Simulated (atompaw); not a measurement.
Plane-wave convergence, PAW (atompaw) potential for copper (Cu)

* Element: copper
* Generator: atompaw 4.2.0.5
* Type: PAW
* Functional: PBE
* Relativity: scalar-relativistic
* Frozen core: [Ar]
* Valence charge: 11
* Reference configuration: 3d10 4s0 4p0 (charge +1)
* Partial waves: 4s (bound, empty); 4s channel at 0.3 Ry; 4p (bound, empty); 4p channel at 4.25 Ry; 3d (bound); 3d channel at -0.6 Ry
* Local potential: ultrasoft scheme with l = 3 at 0 Ry, radius 2.55 bohr
* Core correction: smooth core density matched at 2.80 bohr
* Augmentation charge: besselshape compensation charge, radius 2.65 bohr; PAW radius 3.00 bohr; waves and projectors: bloechl

The pseudo-atom Hamiltonian at the reference potential is diagonalised in spherical Bessel functions j_l(qr) that vanish at 20 bohr, with q² up to the cutoff. All-electron valence levels (Ry): 4s -0.8741, 4p -0.4814, 3d -1.0039.

Problem. How do the lowest levels (Ry) of each channel move with the cutoff, and are there ghosts?

Solution.

| cutoff (Ry) | s #1 | s #2 | p #1 | d #1 | f #1 | Σ f·Δε (mRy) |
| --- | --- | --- | --- | --- | --- | --- |
| 8 | -0.8740 | -0.2261 | -0.4813 | -0.9518 | -0.0461 | 520.7 |
| 10 | -0.8740 | -0.2261 | -0.4814 | -0.9767 | -0.0461 | 271.9 |
| 15 | -0.8741 | -0.2261 | -0.4814 | -0.9974 | -0.0461 | 65.3 |
| 18 | -0.8741 | -0.2261 | -0.4814 | -1.0021 | -0.0461 | 17.6 |
| 21 | -0.8741 | -0.2261 | -0.4814 | -1.0032 | -0.0461 | 6.5 |
| 25 | -0.8741 | -0.2261 | -0.4814 | -1.0037 | -0.0461 | 2.2 |
| 35 | -0.8741 | -0.2261 | -0.4814 | -1.0039 | -0.0461 | 0.1 |
| 40 | -0.8741 | -0.2261 | -0.4814 | -1.0039 | -0.0461 | 0.0 |
| 400 | -0.8741 | -0.2261 | -0.4814 | -1.0039 | -0.0461 | 0.0 |

Result: no extra level below or beside the all-electron valence levels (s, p, d, f tested); 10 mRy is reached at 21 Ry and 1 mRy at 30 Ry.

The atompaw run behind this took 4.7 s of wall time on one thread (processor not recorded).
